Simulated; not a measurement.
Start from `C/N=C\[SiH3]` and change one atom or group to get `C/N=C\N`.

PBE0-D4/def2-TZVP geometries, multiplicity 1. Each molecule was computed in one conformer, which needn't be the lowest.

```csv
property,`C/N=C\[SiH3]`
HOMO energy (PBE0/def2-TZVPP) / eV,-6.98
LUMO energy (PBE/def2-TZVPP) / eV,-2.06
HOMO–LUMO gap (PBE0/def2-TZVPP) / eV,5.96
LUMO energy (PBE0/def2-TZVPP) / eV,-1.03
HOMO energy (B3LYP/def2-TZVPP) / eV,-6.76
HOMO energy (PBE/def2-TZVPP) / eV,-5.60
```

(1) What does the change do to each property? (Estimate.)

Answers

(1) Computed: 
| property | `C/N=C\N` | shift |
| --- | --- | --- |
| HOMO energy (PBE0/def2-TZVPP) / eV | -6.79 | 0.19 |
| LUMO energy (PBE/def2-TZVPP) / eV | -0.14 | 1.92 |
| HOMO–LUMO gap (PBE0/def2-TZVPP) / eV | 7.63 | 1.67 |
| LUMO energy (PBE0/def2-TZVPP) / eV | 0.84 | 1.87 |
| HOMO energy (B3LYP/def2-TZVPP) / eV | -6.59 | 0.17 |
| HOMO energy (PBE/def2-TZVPP) / eV | -5.46 | 0.14 |

With PBE0 the HOMO rises by 0.19 eV and the LUMO rises by 1.87 eV, so the gap widens by about 1.68 eV. PBE moves the HOMO by 0.14 eV and ωB97M-V by 0.22 eV. The zero-point energy changes by 7.4 kJ/mol with -3 modes.

B3LYP here is the variant with VWN-RPA as its local correlation; programs differ in this.

Positive LUMOs are unbound, so they and the gaps depend on the basis.

Wall-clock times of runs on species here (10 to 11 atoms): PBE0-D4/def2-TZVPP single point (2 runs), 2.7 to 3.8 s each; B97M-V/def2-TZVPP single point (2 runs), 7 to 15 s each; PBE0-D4/def2-TZVP relaxation (2 runs), 20 to 24 s each; PBE0-D4/def2-TZVP vibrational analysis (2 runs), 95 s to 3.1 min each. They ran on 2 threads of Arm Neoverse V1 or Intel Xeon 6975P-C. The hosts were shared, and the program was a development build.
